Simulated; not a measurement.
Reactions of dimethyl telluride (`C[Te]C`).

Computed with an electronic-structure code on PBE0-D4/def2-TZVP structures; ΔE is electronic, products minus reactants. CCSD(T)/CBS adds triple-zeta CCSD(T) − MP2 to the extrapolated MP2 energy (def2 sets, frozen cores). This one scheme is used for every species, atoms too. Functionals use def2-TZVPP. No spin–orbit coupling; open shells (•) take unrestricted orbitals. def2 core potentials past Kr. For Ge, Te outer-core shells are correlated without core-valence functions, so the limit isn't a true one: a few kJ/mol of doubt a bond, and 10 to 20 or more in all where bonds break to atoms. Scalar relativity is left out up to krypton. One conformer a species, not always the lowest.

```
                                                             reaction  B2PLYP (kJ/mol)  r2SCAN-D4 (kJ/mol)  PBE-D4 (kJ/mol)
dimethyl telluride + `[NH2][AlH][SiH3]` → `C[Te][AlH][SiH3]` + CH₃NH₂               27                  22               14
             dimethyl telluride + `N[SiH2]F` → `C[Te][SiH](N)F` + CH₄              -90                -101             -100
                         dimethyl telluride + H• → `[CH2][Te]C`• + H₂              -23                 -35              -20
                      dimethyl telluride + `CBCF` → `CB[Te]C` + `CCF`              -82                 -86              -86
                      dimethyl telluride + GeH₄ → `C[Te][GeH3]` + CH₄             -104                -107             -105
                  dimethyl telluride + `[CH3]`• → `[CH2][Te]C`• + CH₄              -34                 -36              -44
             dimethyl telluride + `O[SiH2]F` → `C[Te][SiH](O)F` + CH₄              -92                -104             -104
           dimethyl telluride + `[CH3][ZnH]` → `[CH3][Zn][Te]C` + CH₄             -159                -159             -154
```

(1) Give the CCSD(T)/CBS values in the same order. (An estimate is asked.)

Largest T1 diagnostic: 0.019, for `[CH2][Te]C`•.

Answers

(1) The calculation gave: 25, -92, -21, -85, -102, -32, -93, -161 kJ/mol.

Wall-clock times of runs on species here (2 to 11 atoms): PBE-D4/def2-TZVPP single point (19 runs), 0.1 to 4.5 s each on 2 to 4 threads; r2SCAN-D4/def2-TZVPP single point (19 runs), 0.2 to 10 s each on 2 to 4 threads; PBE0-D4/def2-TZVP relaxation (19 runs), 0.15 s to 2.4 min each on 2 to 4 threads, plus one NVIDIA H100 GPU for one of the runs; PBE0-D4/def2-TZVP vibrational analysis (15 runs), 0.15 s to 3.5 min each on 2 to 4 threads. They ran on various AMD EPYC, Arm Neoverse and Intel Xeon processors (where recorded). Some hosts and some GPUs were shared with other jobs. The program was a development build.
